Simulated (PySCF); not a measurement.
This PySCF input asks for the NMR shieldings of SMILES C=CC[Si@@](C)([SeH])C#N, C5H9NSeSi; the geometry comes from GFN2-xTB.

```python
import basis_set_exchange as bse
import numpy as np
from pyscf import gto, dft
from pyscf.prop import nmr

atoms = """
C     2.697015   -0.325736   -0.524485
C     1.786205    0.603638   -0.290008
C     0.836839    0.565471    0.857091
Si   -0.814509   -0.212526    0.277365
C    -1.885404    0.925705   -0.810097
Se   -0.236860   -2.157631   -0.827290
C    -1.826947   -0.675121    1.788841
N    -2.453367   -0.975089    2.698864
H     3.349666   -0.283474   -1.379172
H     2.838454   -1.158633    0.146249
H     1.662318    1.433409   -0.973793
H     1.249076   -0.039644    1.665083
H     0.655014    1.567983    1.242064
H    -2.131150    1.850238   -0.296420
H    -1.360875    1.177704   -1.727814
H    -2.817564    0.439873   -1.085082
H    -1.554910   -2.724139   -0.771305
"""
names = dict.fromkeys(["C", "Si", "Se", "N", "H"], "pcSseg-1")
basis = {el: gto.basis.parse(bse.get_basis(n, elements=[el], fmt="nwchem")) for el, n in names.items()}
mol = gto.M(atom=atoms, basis=basis, charge=0, verbose=0)
mf = dft.RKS(mol, xc="PBE0")
mf.grids.level = 2
mf.grids.alignment = dft.numint.BLKSIZE   # the property module wants whole blocks of grid points
mf.conv_tol = 1e-9
mf.kernel()

calc = nmr.RKS(mf)   # GIAO
C = mf.mo_coeff
Co = C[:, mf.mo_occ > 0]
resp = mf.gen_response(singlet=True, hermi=2)
def vind(x):   # induced exchange potential for any number of trial vectors
    d = np.einsum("pi,xij,qj->xpq", C, 2 * x.reshape(-1, C.shape[1], Co.shape[1]), Co, optimize=True)
    return np.einsum("xpq,pi,qj->xij", resp(d - d.transpose(0, 2, 1)), C, Co, optimize=True).ravel()
mo1, _ = nmr.rhf.solve_mo1(calc, with_cphf=vind)
sigma = calc.kernel(mo1)
for i, s in enumerate(sigma):   # ppm
    print("%2d %-2s %9.2f" % (i, mol.atom_pure_symbol(i), np.trace(s) / 3))
```

Q: What does it print?

A: 
```
 0 C      61.09
 1 C      49.36
 2 C     158.76
 3 Si    353.84
 4 C     180.99
 5 Se   2144.40
 6 C      60.64
 7 N     -93.22
 8 H      26.31
 9 H      26.12
10 H      25.73
11 H      29.49
12 H      29.59
13 H      31.17
14 H      31.11
15 H      30.96
16 H      31.24
```

These numbers come from an equivalent density-fitted implementation of the same equations, which agrees with the script to about 0.01 ppm for H and up to a few tenths of a ppm for heavy atoms, so last digits may differ.

Relativistic effects, spin–orbit coupling among them, are left out; they matter for Se and for the light atoms bonded to it.

Size and cost of the density-fitted run: 212 basis functions, 59 s wall time on 1 thread of an Arm Neoverse V1, shared host; peak memory 1 GiB.
